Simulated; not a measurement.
Reactions of C₂H₉AlSi, SMILES `C[CH2][AlH][SiH3]`.

Program: an electronic-structure code. Geometries: PBE0-D4/def2-TZVP. ΔE: electronic, gas phase. CCSD(T)/CBS is the MP2 limit (def2-TZVPP, def2-QZVPP) plus CCSD(T) − MP2 in def2-TZVPP, frozen cores. This one scheme is used for every species. DFT in def2-TZVPP. Elements past krypton have def2 core potentials. For Ga, I, Te outer-core shells are correlated without core-valence functions, which leaves a few kJ/mol of doubt a bond. Scalar relativity is left out up to krypton. One conformer a species, not always the lowest.

```tsv
reaction	CCSD(T)/CBS(def2) (kcal/mol)
`C[CH2][AlH][SiH3]` + `O[Si]O[SiH3]` → `[SiH3]O[Si]O[SiH3]` + `C[CH2][AlH2]`	-20.5
`C[CH2][AlH][SiH3]` + `CBBF` → `C[CH2][AlH][CH3]` + `FBB[SiH3]`	4.6
`C[CH2][AlH][SiH3]` + `IC1CO1` → `[SiH3]C1CO1` + `C[CH2][AlH][I]`	-46.5
`C[CH2][AlH][SiH3]` + `N=C(S)I` → `N=C([SiH3])S` + `C[CH2][AlH][I]`	-47.8
`C[CH2][AlH][SiH3]` + `[OH][GaH2]` → `CC[O][GaH2]` + `[AlH2][SiH3]`	19.2
`C[CH2][AlH][SiH3]` + `C[Te]BF` → `C[CH2][Al]([F])[SiH3]` + `B[Te]C`	-19.5
`C[CH2][AlH][SiH3]` + `[AlH2][SiH3]` → `C[CH2][AlH][AlH][SiH3]` + SiH₄	?
`C[CH2][AlH][SiH3]` + `[OH][AlH][I]` → `[OH][AlH][SiH3]` + `C[CH2][AlH][I]`	?
`C[CH2][AlH][SiH3]` + `C#C[SiH2]S` → `C#C[SiH2][AlH][SiH3]` + `CCS`	?
`C[CH2][AlH][SiH3]` + `[SiH]Cl` → `CC[Si]Cl` + `[AlH2][SiH3]`	-3.4
```

Problem. Fill in the missing values. (Estimate.)

Solution. Computed: `C[CH2][AlH][SiH3]` + `[AlH2][SiH3]` → `C[CH2][AlH][AlH][SiH3]` + SiH₄: -1.1 kcal/mol; `C[CH2][AlH][SiH3]` + `[OH][AlH][I]` → `[OH][AlH][SiH3]` + `C[CH2][AlH][I]`: -1.7 kcal/mol; `C[CH2][AlH][SiH3]` + `C#C[SiH2]S` → `C#C[SiH2][AlH][SiH3]` + `CCS`: +16.6 kcal/mol.

Largest T1 diagnostic: 0.015, for `[OH][GaH2]`.

Wall-clock times of runs on species here (3 to 15 atoms): PBE0-D4/def2-TZVPP single point (27 runs), 0.45 to 5.5 s each; MP2/def2-QZVPP single point (22 runs), 6 to 39 s each; PBE0-D4/def2-TZVP relaxation (27 runs), 2 s to 3.1 min each; PBE0-D4/def2-TZVP vibrational analysis (23 runs), 9 s to 2.6 min each. They ran on 2 to 4 threads of various AMD EPYC, Arm Neoverse and Intel Xeon processors (where recorded). Some hosts were shared, so the times are rough. The program was a development build.
